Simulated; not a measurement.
Computed with an electronic-structure code on PBE0-D4/def2-TZVP structures; ΔE is electronic, products minus reactants. CCSD(T)/CBS is the MP2 limit (def2-TZVPP, def2-QZVPP) plus CCSD(T) − MP2 in def2-TZVPP, frozen cores. Functionals use def2-TZVPP. B3LYP here is the variant with VWN-RPA as its local correlation; programs differ in this. One conformer a species, not always the lowest.

`CN[SiH2]C=O` + `O[SiH](O)S` → `CN[SiH2]O` + `O=C[SiH](O)S`  (redistribution)

(1) Is it downhill or uphill in electronic energy at CCSD(T)/CBS, and by how much? (Estimate.)

(2) What do these levels give: PBE-D4, r2SCAN-D4, PBE0-D4, B3LYP-D4, B2PLYP, r2SCAN, B3LYP, HF/def2-TZVPP, CCSD(T)/def2-TZVPP, MP2/def2-QZVPP, MP2/CBS(def2), CCSD/CBS(def2)? (Estimate.)

Largest T1 diagnostic among the species: 0.014.

## Answers

(1) The program gave: Nearly level: ΔE = -1.5 kJ/mol.

(2) The program gave: PBE-D4 -3.9, r2SCAN-D4 -1.8, PBE0-D4 -1.8, B3LYP-D4 -1.3, B2PLYP -2.2, r2SCAN -1.8, B3LYP -1.6, HF/def2-TZVPP 4.1, CCSD(T)/def2-TZVPP -1.9, MP2/def2-QZVPP -2.7, MP2/CBS(def2) -2.7, CCSD/CBS(def2) -0.2 kJ/mol.

In def2-TZVPP, CCSD(T) changes the Hartree–Fock value by −6.0 kJ/mol (the triples alone add −1.4 kJ/mol) and MP2 changes it by −7.1 kJ/mol.

Wall times of runs on species here (8 to 12 atoms): PBE-D4/def2-TZVPP single point (4 runs), 1.6 to 2.9 s each on 2 to 4 threads; PBE0-D4/def2-TZVP vibrational analysis (2 runs), 1.8 to 2.4 min each on 2 threads. They ran on various Arm Neoverse and Intel Xeon processors. The hosts were shared, and the program was a development build.
